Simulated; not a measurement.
The aim was a calculation of C$_{3}$H$_{9}$Al, charge -1, doublet, geometry from GFN2-xTB (such geometries of metal compounds can be far from the true shape) (a state made from the parent by changing its charge; the spin is typed, not shown lowest) (a gas-phase anion, which may not be bound at this level) with CCSD/STO-3G.

The input:
Input:
```yaml
crystal:
  periodic: [false, false, false]
  atoms:
    - {symbol: Al, position_ang: [-0.59234539, 0.49266388, 0.88230094]}
    - {symbol: C, position_ang: [-2.28350087, -2.73793722, -0.61373754]}
    - {symbol: H, position_ang: [-1.24633659, -3.62678891, -2.18130399]}
    - {symbol: H, position_ang: [-4.19130999, -2.36158152, -1.35120367]}
    - {symbol: H, position_ang: [-2.52800971, -4.23342123, 0.81068463]}
    - {symbol: C, position_ang: [-0.07247015, 2.83769076, -2.24267910]}
    - {symbol: H, position_ang: [0.97719803, 1.98037056, -3.81945758]}
    - {symbol: H, position_ang: [0.96502464, 4.57507689, -1.76275261]}
    - {symbol: H, position_ang: [-1.87513398, 3.47919470, -3.05760932]}
    - {symbol: C, position_ang: [3.05246669, -0.67904100, 1.81898341]}
    - {symbol: H, position_ang: [4.23856745, 0.89110744, 2.49206172]}
    - {symbol: H, position_ang: [4.11980714, -1.55624914, 0.26517459]}
    - {symbol: H, position_ang: [3.06170910, -2.07661448, 3.35909329]}
basis:
  gaussian:
    orbitals: STO-3G
total_charge: -1
magnetization: {spin_polarized: true, initial_magnetization: 1}
correlation: {method: ccsd}
```

Output, abridged:

```
Functional definition: HF
392 factors; integrals over basis functions are off by at most 2.9e-5 eV
mean field evaluation 1: about -9604.7197 eV, gradient 4.1e1 eV
mean field evaluation 2: about -9604.8461 eV, gradient 4.1e1 eV
mean field evaluation 4: about -9631.5469 eV, gradient 8.2e0 eV
mean field evaluation 8: about -9631.8914 eV, gradient 1.8e0 eV
mean field evaluation 16: about -9649.2451 eV, gradient 8.9e-1 eV
mean field evaluation 32: about -9633.7104 eV, gradient 8.9e0 eV
mean field evaluation 64: about -9631.5152 eV, gradient 8.2e0 eV
mean field evaluation 96: about -9632.7066 eV, gradient 3.3e0 eV
mean field evaluation 128: about -9647.2127 eV, gradient 5.1e0 eV
mean field evaluation 160: about -9649.1481 eV, gradient 5.5e-4 eV
mean field evaluation 192: about -9646.3868 eV, gradient 9.5e0 eV
mean field evaluation 224: about -9648.9715 eV, gradient 1.3e0 eV
mean field evaluation 256: about -9647.9449 eV, gradient 1.5e0 eV
mean field evaluation 288: about -9621.6467 eV, gradient 1.2e1 eV
mean field evaluation 320: about -9647.8383 eV, gradient 4.3e-1 eV
mean field evaluation 352: about -9648.2900 eV, gradient 1.4e-1 eV
mean field evaluation 384: about -9648.2224 eV, gradient 8.4e-4 eV
mean field evaluation 416: about -9648.2161 eV, gradient 6.9e-1 eV
mean field evaluation 448: about -9648.0517 eV, gradient 7.7e-3 eV
mean field evaluation 480: about -9648.0357 eV, gradient 6.9e-1 eV
mean field evaluation 512: about -9648.0319 eV, gradient 1.1e-1 eV
mean field evaluation 544: about -9648.0304 eV, gradient 2.4e-1 eV
mean field evaluation 576: about -9647.5982 eV, gradient 2.1e-1 eV
mean field evaluation 608: about -9647.5890 eV, gradient 2.8e-1 eV
mean field evaluation 640: about -9647.5649 eV, gradient 2.3e0 eV
mean field evaluation 672: about -9647.9634 eV, gradient 1.5e-1 eV
mean field evaluation 704: about -9647.7729 eV, gradient 2.6e-1 eV
mean field evaluation 736: about -9647.7063 eV, gradient 1.0e-1 eV
mean field evaluation 768: about -9648.5167 eV, gradient 4.2e-6 eV
mean field evaluation 800: about -9647.9319 eV, gradient 2.6e-4 eV
mean field -9649.20282840 eV, -354.6016634793 hartree, gradient 3.0e-6 eV, S^2 6.901420; 37 other end points of the search recorded, 0 dependent functions left out
determinant -9649.20282840 eV, -354.6016634793 hartree, with singles and doubles -9653.97025152 eV, -354.7768630474 hartree
determinant -9649.18905091 eV, -354.6011571658 hartree, with singles and doubles -9653.96425009 eV, -354.7766424988 hartree
[...]
determinant -9648.22243135 eV, -354.5656345521 hartree, with no singles and doubles
determinant -9648.05173193 eV, -354.5593614641 hartree, with no singles and doubles
determinant -9648.03285600 eV, -354.5586677864 hartree, with no singles and doubles
determinant -9647.93544277 eV, -354.5550879164 hartree, with no singles and doubles
determinant -9647.93192617 eV, -354.5549586836 hartree, with no singles and doubles
determinant -9647.87554696 eV, -354.5528867858 hartree, with no singles and doubles
determinant -9647.86769013 eV, -354.5525980529 hartree, with no singles and doubles
determinant -9647.85689953 eV, -354.5522015054 hartree, with singles and doubles -9655.20890070 eV, -354.8223825651 hartree
determinant -9647.77836922 eV, -354.5493155699 hartree, with no singles and doubles
determinant -9647.77367794 eV, -354.5491431686 hartree, with no singles and doubles
determinant -9647.71596361 eV, -354.5470222058 hartree, with no singles and doubles
determinant -9647.59636411 eV, -354.5426270054 hartree, with no singles and doubles
determinant -9647.59123397 eV, -354.5424384763 hartree, with no singles and doubles
determinant -9646.24585100 eV, -354.4929965638 hartree, with singles and doubles -9656.33009496 eV, -354.8635856942 hartree
determinant -9632.21121239 eV, -353.9772331082 hartree, with singles and doubles -9653.57477760 eV, -354.7623296486 hartree
8 core orbitals not correlated
reference -9649.20282840 eV, -354.6016634793 hartree; 13, 12 occupied and 12, 13 virtual orbitals, 392 factors
second order -1.66588622 eV of doubles, -0.00000000 eV of singles
cycle   1  -6.06584383 eV  change   -6.7e-7 eV  update   5.8e-6
cycle   2  -6.06584416 eV  change   -3.3e-7 eV  update   5.8e-6
cycle   3  -6.06584732 eV  change   -3.2e-6 eV  update   5.2e-6
cycle   4  -6.06585031 eV  change   -3.0e-6 eV  update   4.2e-6
cycle   5  -6.06585565 eV  change   -5.3e-6 eV  update   3.3e-6
cycle   6  -6.06586053 eV  change   -4.9e-6 eV  update   2.4e-6
cycle   7  -6.06586331 eV  change   -2.8e-6 eV  update   1.6e-6
cycle   8  -6.06586624 eV  change   -2.9e-6 eV  update   1.1e-6
WARN: the results are in doubt because among natural orbitals full CI differs from the method by -0.104 eV
Total energy: -9655.26869464 eV, -354.8245799520 hartree
In doubt: among natural orbitals full CI differs from the method by -0.104 eV
```

Task: Diagnose this run.

Result: Coordinates in bohr were typed under position_ang. The run ends without an error, but with the wrong result: -354.82458 Eh against -356.53535 Eh for the correct input (1073.5 kcal/mol). Signs: <S^2> 6.90 in place of 0.75. Mend: convert them to ångström.
Input:
```diff
   atoms:
-    - {symbol: Al, position_ang: [-0.59234539, 0.49266388, 0.88230094]}
-    - {symbol: C, position_ang: [-2.28350087, -2.73793722, -0.61373754]}
-    - {symbol: H, position_ang: [-1.24633659, -3.62678891, -2.18130399]}
-    - {symbol: H, position_ang: [-4.19130999, -2.36158152, -1.35120367]}
-    - {symbol: H, position_ang: [-2.52800971, -4.23342123, 0.81068463]}
-    - {symbol: C, position_ang: [-0.07247015, 2.83769076, -2.24267910]}
-    - {symbol: H, position_ang: [0.97719803, 1.98037056, -3.81945758]}
-    - {symbol: H, position_ang: [0.96502464, 4.57507689, -1.76275261]}
-    - {symbol: H, position_ang: [-1.87513398, 3.47919470, -3.05760932]}
-    - {symbol: C, position_ang: [3.05246669, -0.67904100, 1.81898341]}
-    - {symbol: H, position_ang: [4.23856745, 0.89110744, 2.49206172]}
-    - {symbol: H, position_ang: [4.11980714, -1.55624914, 0.26517459]}
-    - {symbol: H, position_ang: [3.06170910, -2.07661448, 3.35909329]}
+    - {symbol: Al, position_ang: [-0.31345568, 0.26070650, 0.46689355]}
+    - {symbol: C, position_ang: [-1.20837662, -1.44885398, -0.32477592]}
+    - {symbol: H, position_ang: [-0.65953292, -1.91921404, -1.15429636]}
+    - {symbol: H, position_ang: [-2.21794573, -1.24969512, -0.71502619]}
+    - {symbol: H, position_ang: [-1.33776513, -2.24023004, 0.42899583]}
+    - {symbol: C, position_ang: [-0.03834955, 1.50164128, -1.18677467]}
+    - {symbol: H, position_ang: [0.51711093, 1.04796697, -2.02116991]}
+    - {symbol: H, position_ang: [0.51066905, 2.42102643, -0.93280851]}
+    - {symbol: H, position_ang: [-0.99227817, 1.84111055, -1.61801717]}
+    - {symbol: C, position_ang: [1.61529581, -0.35933302, 0.96256457]}
+    - {symbol: H, position_ang: [2.24295330, 0.47155375, 1.31874227]}
+    - {symbol: H, position_ang: [2.18010805, -0.82353158, 0.14032435]}
+    - {symbol: H, position_ang: [1.62018668, -1.09889706, 1.77755562]}
 basis:
```
